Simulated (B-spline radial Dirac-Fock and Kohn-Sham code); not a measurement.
X-ray scattering factor of Am³⁺

System: Am³⁺, configuration [Rn] 5f4 6d2 (an excited configuration).

Method: relativistic Hartree-Fock (Dirac-Fock) wave functions, averaged over the configuration. Computed with a B-spline atomic structure program. f₀ is the Fourier transform of the spherical electron density, S the Waller-Hartree incoherent function, and s = sin θ/λ.

| s (Å⁻¹) | f₀ | S |
| --- | --- | --- |
| 0 | 92.000 | 0.000 |
| 0.05 | 90.983 | 1.069 |
| 0.1 | 88.181 | 3.705 |
| 0.15 | 84.199 | 6.872 |
| 0.2 | 79.693 | 9.973 |
| 0.25 | 75.156 | 12.897 |
| 0.3 | 70.868 | 15.678 |
| 0.35 | 66.940 | 18.320 |
| 0.4 | 63.384 | 20.785 |
| 0.45 | 60.161 | 23.052 |
| 0.5 | 57.219 | 25.139 |
| 0.6 | 51.993 | 28.947 |
| 0.7 | 47.449 | 32.479 |
| 0.8 | 43.469 | 35.792 |
| 0.9 | 39.986 | 38.878 |
| 1 | 36.932 | 41.730 |
| 1.1 | 34.229 | 44.338 |
| 1.2 | 31.805 | 46.687 |
| 1.4 | 27.575 | 50.672 |
| 1.6 | 23.996 | 53.968 |
| 1.8 | 21.023 | 56.872 |
| 2 | 18.647 | 59.534 |
| 2.5 | 14.864 | 65.408 |
| 3 | 12.737 | 70.172 |
| 3.5 | 11.014 | 73.786 |
| 4 | 9.381 | 76.488 |
| 5 | 6.801 | 80.294 |
| 6 | 5.387 | 82.929 |

f₀ starts at the number of electrons, 92, and has fallen to half at s ≈ 0.74 Å⁻¹. The sum of ⟨r²⟩ over the electrons is 56.46 bohr².
